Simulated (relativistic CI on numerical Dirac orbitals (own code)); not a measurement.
# Sensitivity of the levels of Hs XLVI to α and to the nuclear radius

Calculated at this level of theory: Dirac-Coulomb-Breit CI, separate exchange-only KLI orbitals for each configuration, derivatives by finite differences, unscaled Slater integrals, QED left out (own radial code, finite nucleus).

CI space (outside the closed core [Kr] 4d10 4f14): 5s²5p, 5s5p², 5s²5d, 5p³, 5s²5f, 5s5p5d, 5s5p5f, 5p5d². Levels of other configurations are missing.

With x = (α/α₀)² − 1 an excitation energy changes as ω = ω₀ + qx; K = 2q/ω₀ is the relative enhancement. Terms are leading LS components, so labels can repeat. The field-shift factor is F = δν/δ⟨r²⟩ for the transition from the lowest level.

Lowest level 5s²5p ²P°1/2.

| Level | ω₀ (cm⁻¹) | q (cm⁻¹) | F (GHz/fm²) |
| --- | --- | --- | --- |
| 5s5p² ⁴P1/2 | 854692 | 245600 | -17800 |
| 5s²5p ²P°3/2 | 1721314 | 2.864e+06 | -4420 |
| 5s5p² ⁴P3/2 | 2471249 | 3.095e+06 | -22000 |
| 5s5p² ²D5/2 | 2537203 | 3.1e+06 | -22000 |
| 5s5p² ²D3/2 | 2620574 | 3.074e+06 | -21500 |
| 5s5p² ²P1/2 | 2629868 | 3.066e+06 | -21900 |
| 5s²5d ²D3/2 | 3052046 | 2.935e+06 | -4540 |
| 5s²5d ²D5/2 | 3345612 | 3.271e+06 | -4300 |
| 5p³ ²P°3/2 | 3462602 | 3.34e+06 | -39100 |
| 5s5p5d ⁴F°3/2 | 3743052 | 3.185e+06 | -22100 |
| 5s5p5d ⁴F°5/2 | 3805013 | 3.199e+06 | -22000 |
| 5s5p5d ⁴D°1/2 | 3890218 | 3.175e+06 | -21900 |
| 5s5p5d ⁴D°3/2 | 3900063 | 3.173e+06 | -22100 |
| 5s5p5d ⁴P°5/2 | 4095045 | 3.491e+06 | -21900 |
| 5s5p5d ⁴F°7/2 | 4145793 | 3.512e+06 | -21800 |
| 5s5p5d ²F°5/2 | 4182435 | 3.495e+06 | -21900 |
| 5s5p5d ²P°3/2 | 4195902 | 3.501e+06 | -22300 |
| 5s5p² ⁴P5/2 | 4230422 | 5.942e+06 | -26300 |
| 5s5p² ²S1/2 | 4349801 | 5.937e+06 | -26200 |
| 5s5p² ²P3/2 | 4367719 | 5.905e+06 | -26000 |
| 5s²5f ²F°5/2 | 4894072 | 3.305e+06 | -4230 |
| 5s²5f ²F°7/2 | 4983094 | 3.375e+06 | -4190 |
| 5p³ ⁴S°3/2 | 5147512 | 6.165e+06 | -43700 |

At this charge energies of transitions that change n are usually good to better than 1 %, and those within a shell (Δn = 0) to a few per cent.

Question: Which transition from the lowest level has the largest |K|?

Answer: 5s²5p ²P°3/2 at 1721314 cm⁻¹, K = 3.33.
